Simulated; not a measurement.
Relaxation of SiCl3(OH) (start shape: square pyramidal with the centre at the apex). Method: B3LYP (VWN5)/def2-TZVP, restricted.

Input:
```yaml
crystal:
  periodic: [false, false, false]
  atoms:
    - { symbol: Si, position_ang: [0.0, 0.3296, 0.5717] }
    - { symbol: Cl, position_ang: [1.8646, 0.3296, -0.2978] }
    - { symbol: Cl, position_ang: [0.0, 2.1942, -0.2978] }
    - { symbol: Cl, position_ang: [-1.8646, 0.3296, -0.2978] }
    - { symbol: O, position_ang: [0.0, -1.2199, -0.1509] }
    - { symbol: H, position_ang: [0.0, -1.963, 0.4726] }
basis:
  gaussian: { orbitals: def2-TZVP }
hamiltonian:
  xc: b3lyp5
magnetization:
  spin_polarized: false
relax:
  f_tol: 0.004
  max_steps: 150
  escape_saddle: false
```

Output:

```
[...]
reference -47509.11552513 eV, -1745.9277927133 hartree; 37, 37 occupied and 148, 148 virtual orbitals, 1245 factors
relax step   8: F+E_penalty+E_count = -47509.11525698 eV  Δ(F+E_penalty+E_count) = -5.338e-1 eV  max|allowed force component| = 1.573e0 eV/Å  Δτ_max = 0.1952 Å  (37 SCF iters, accepted)
these checks for a lower state are left out or cut short: starts, cluster_reference, orbital_swaps, neighbouring_geometries, increment
integrals: 0.13 GiB planned
1245 factors; their error is unknown
mean field: 1.17 GiB planned
mean field evaluation 128: about -47509.7202 eV, gradient 7.0e-6 eV
mean field -47509.72024688 eV, -1745.9500158280 hartree, gradient 6.9e-6 eV, S^2 0.000000; 0 other end points of the search recorded, 0 dependent functions left out
the calculation of the forces begins
reference -47509.72051562 eV, -1745.9500257038 hartree; 37, 37 occupied and 148, 148 virtual orbitals, 1245 factors
relax step   9: F+E_penalty+E_count = -47509.72024688 eV  Δ(F+E_penalty+E_count) = -6.050e-1 eV  max|allowed force component| = 1.607e0 eV/Å  Δτ_max = 0.1953 Å  (37 SCF iters, accepted)
these checks for a lower state are left out or cut short: starts, cluster_reference, orbital_swaps, neighbouring_geometries, increment
integrals: 0.13 GiB planned
1245 factors; their error is unknown
mean field: 1.16 GiB planned
mean field -47510.28138931 eV, -1745.9706374318 hartree, gradient 7.0e-6 eV, S^2 0.000000; 0 other end points of the search recorded, 0 dependent functions left out
the calculation of the forces begins
reference -47510.28165720 eV, -1745.9706472765 hartree; 37, 37 occupied and 148, 148 virtual orbitals, 1245 factors
relax step  10: F+E_penalty+E_count = -47510.28138931 eV  Δ(F+E_penalty+E_count) = -5.611e-1 eV  max|allowed force component| = 1.444e0 eV/Å  Δτ_max = 0.1952 Å  (36 SCF iters, accepted)
these checks for a lower state are left out or cut short: starts, cluster_reference, orbital_swaps, neighbouring_geometries, increment
integrals: 0.13 GiB planned
1245 factors; their error is unknown
mean field: 1.17 GiB planned
mean field -47510.70489079 eV, -1745.9862008242 hartree, gradient 7.3e-6 eV, S^2 0.000000; 0 other end points of the search recorded, 0 dependent functions left out
the calculation of the forces begins
reference -47510.70515701 eV, -1745.9862106076 hartree; 37, 37 occupied and 148, 148 virtual orbitals, 1245 factors
relax step  11: F+E_penalty+E_count = -47510.70489079 eV  Δ(F+E_penalty+E_count) = -4.235e-1 eV  max|allowed force component| = 1.156e0 eV/Å  Δτ_max = 0.1950 Å  (35 SCF iters, accepted)
these checks for a lower state are left out or cut short: starts, cluster_reference, orbital_swaps, neighbouring_geometries, increment
integrals: 0.13 GiB planned
1245 factors; their error is unknown
mean field: 1.17 GiB planned
mean field -47510.90278111 eV, -1745.9934731592 hartree, gradient 7.8e-6 eV, S^2 0.000000; 0 other end points of the search recorded, 0 dependent functions left out
the calculation of the forces begins
reference -47510.90304528 eV, -1745.9934828672 hartree; 37, 37 occupied and 148, 148 virtual orbitals, 1245 factors
relax step  12: F+E_penalty+E_count = -47510.90278111 eV  Δ(F+E_penalty+E_count) = -1.979e-1 eV  max|allowed force component| = 2.390e-1 eV/Å  Δτ_max = 0.2000 Å  (37 SCF iters, accepted)
these checks for a lower state are left out or cut short: starts, cluster_reference, orbital_swaps, neighbouring_geometries, increment
integrals: 0.13 GiB planned
1245 factors; their error is unknown
mean field: 1.17 GiB planned
mean field evaluation 160: about -47510.9046 eV, gradient 9.9e-6 eV
mean field -47510.90460913 eV, -1745.9935403377 hartree, gradient 9.9e-6 eV, S^2 0.000000; 0 other end points of the search recorded, 0 dependent functions left out
the calculation of the forces begins
reference -47510.90487275 eV, -1745.9935500256 hartree; 37, 37 occupied and 148, 148 virtual orbitals, 1245 factors
relax step  13: F+E_penalty+E_count = -47510.90460913 eV  Δ(F+E_penalty+E_count) = -1.828e-3 eV  max|allowed force component| = 3.797e-1 eV/Å  Δτ_max = 0.0979 Å  (31 SCF iters, accepted)
these checks for a lower state are left out or cut short: starts, cluster_reference, orbital_swaps, neighbouring_geometries, increment
integrals: 0.13 GiB planned
1245 factors; their error is unknown
mean field: 1.17 GiB planned
mean field -47510.90598137 eV, -1745.9935907665 hartree, gradient 7.9e-6 eV, S^2 0.000000; 0 other end points of the search recorded, 0 dependent functions left out
the calculation of the forces begins
reference -47510.90624484 eV, -1745.9936004490 hartree; 37, 37 occupied and 148, 148 virtual orbitals, 1245 factors
relax step  14: F+E_penalty+E_count = -47510.90598137 eV  Δ(F+E_penalty+E_count) = -1.372e-3 eV  max|allowed force component| = 3.573e-1 eV/Å  Δτ_max = 0.0437 Å  (31 SCF iters, accepted)
these checks for a lower state are left out or cut short: starts, cluster_reference, orbital_swaps, neighbouring_geometries, increment
integrals: 0.13 GiB planned
1245 factors; their error is unknown
mean field: 1.17 GiB planned
mean field -47510.91252928 eV, -1745.9938313978 hartree, gradient 7.3e-6 eV, S^2 0.000000; 0 other end points of the search recorded, 0 dependent functions left out
the calculation of the forces begins
reference -47510.91279270 eV, -1745.9938410785 hartree; 37, 37 occupied and 148, 148 virtual orbitals, 1245 factors
relax step  15: F+E_penalty+E_count = -47510.91252928 eV  Δ(F+E_penalty+E_count) = -6.548e-3 eV  max|allowed force component| = 5.856e-2 eV/Å  Δτ_max = 0.0598 Å  (29 SCF iters, accepted)
these checks for a lower state are left out or cut short: starts, cluster_reference, orbital_swaps, neighbouring_geometries, increment
integrals: 0.13 GiB planned
1245 factors; their error is unknown
mean field: 1.18 GiB planned
mean field -47510.91286890 eV, -1745.9938438788 hartree, gradient 7.4e-6 eV, S^2 0.000000; 0 other end points of the search recorded, 0 dependent functions left out
the calculation of the forces begins
reference -47510.91313231 eV, -1745.9938535589 hartree; 37, 37 occupied and 148, 148 virtual orbitals, 1245 factors
relax step  16: F+E_penalty+E_count = -47510.91286890 eV  Δ(F+E_penalty+E_count) = -3.396e-4 eV  max|allowed force component| = 3.121e-3 eV/Å  Δτ_max = 0.0166 Å  (31 SCF iters, accepted)
these checks for a lower state are left out or cut short: starts, cluster_reference, orbital_swaps, neighbouring_geometries, increment
integrals: 0.13 GiB planned
1245 factors; their error is unknown
mean field: 1.18 GiB planned
mean field -47510.91287697 eV, -1745.9938441751 hartree, gradient 7.4e-6 eV, S^2 0.000000; 0 other end points of the search recorded, 0 dependent functions left out
the calculation of the forces begins
reference -47510.91314038 eV, -1745.9938538555 hartree; 37, 37 occupied and 148, 148 virtual orbitals, 1245 factors
relax step  17: F+E_penalty+E_count = -47510.91287697 eV  Δ(F+E_penalty+E_count) = -8.063e-6 eV  max|allowed force component| = 4.341e-3 eV/Å  Δτ_max = 0.0044 Å  (33 SCF iters, accepted)
these checks for a lower state are left out or cut short: starts, cluster_reference, orbital_swaps, neighbouring_geometries, increment
integrals: 0.13 GiB planned
1245 factors; their error is unknown
mean field: 1.18 GiB planned
mean field evaluation 192: about -47510.9129 eV, gradient 5.5e-4 eV
mean field -47510.91287906 eV, -1745.9938442522 hartree, gradient 1.2e-5 eV, S^2 0.000000; 0 other end points of the search recorded, 0 dependent functions left out
the calculation of the forces begins
reference -47510.91314248 eV, -1745.9938539325 hartree; 37, 37 occupied and 148, 148 virtual orbitals, 1245 factors
relax step  18: F+E_penalty+E_count = -47510.91287906 eV  Δ(F+E_penalty+E_count) = -2.099e-6 eV  max|allowed force component| = 2.824e-4 eV/Å  Δτ_max = 0.0022 Å  (23 SCF iters, accepted)
integrals: 0.13 GiB planned
1245 factors; their error is unknown
mean field: 1.18 GiB planned
mean field -47510.91287906 eV, -1745.9938442522 hartree, gradient 1.6e-5 eV, S^2 0.000000; 1 other end points of the search recorded, 0 dependent functions left out
the calculation of the forces begins
reference -47510.91314248 eV, -1745.9938539325 hartree; 37, 37 occupied and 148, 148 virtual orbitals, 1245 factors
Total energy: -47510.91314248 eV, -1745.9938539325 hartree
Atom 0 at    -0.083237     0.218571    -0.197159 Å, force     0.000282     0.000134    -0.000000 eV/Å
Atom 1 at     1.623547     0.209364    -1.324962 Å, force    -0.000138     0.000100    -0.000051 eV/Å
Atom 2 at     0.028564     1.796154     1.100436 Å, force     0.000053    -0.000134     0.000003 eV/Å
Atom 3 at    -1.708046     0.421094    -1.397855 Å, force    -0.000089    -0.000002    -0.000119 eV/Å
Atom 4 at    -0.268788    -1.182954     0.597518 Å, force     0.000033    -0.000217     0.000047 eV/Å
Atom 5 at     0.407960    -1.462128     1.222022 Å, force    -0.000141     0.000119     0.000121 eV/Å
Dipole moment:     0.196949    -0.164857     0.236360 e Å
```

Vibrations at the relaxed geometry, end of the output:

```
mean field -47510.91280028 eV, -1745.9938413568 hartree, gradient 2.2e-6 eV, S^2 0.000000; 0 other end points of the search recorded, 0 dependent functions left out
the calculation of the forces begins
reference -47510.91306378 eV, -1745.9938510405 hartree; 37, 37 occupied and 148, 148 virtual orbitals, 1245 factors
Total energy: -47510.91313395 eV, -1745.9938536192 hartree
Atom 0 at    -0.083237     0.218571    -0.197159 Å, force     0.000473    -0.000060     0.000292 eV/Å
Atom 1 at     1.623547     0.209365    -1.324962 Å, force    -0.000109     0.000153    -0.000095 eV/Å
Atom 2 at     0.028563     1.796154     1.100436 Å, force     0.000008    -0.000078    -0.000106 eV/Å
Atom 3 at    -1.708046     0.421094    -1.397855 Å, force    -0.000238     0.000090    -0.000207 eV/Å
Atom 4 at    -0.268788    -1.182954     0.597518 Å, force     0.000001    -0.000199    -0.000015 eV/Å
Atom 5 at     0.407960    -1.462128     1.222022 Å, force    -0.000134     0.000094     0.000130 eV/Å
Dipole moment:     0.196950    -0.164860     0.236362 e Å
Vibrations: 123.73 163.19 201.64 233.23 272.13 285.58 448.06 590.77 598.40 813.88 954.18 3850.48 cm⁻¹, zero-point energy 0.529120 eV
```

Outcome: the intended bonds are there, in a shape that is tetrahedral; minimum. Bonds are judged by distance (1.2 times the sum of covalent radii, 1.32 for bridging hydrogen, 1.5 where pieces are held stiffly; atoms across a flat four-ring of two O, N, S or halogen bridges, and doubly bridged s-block atoms, are not joined).
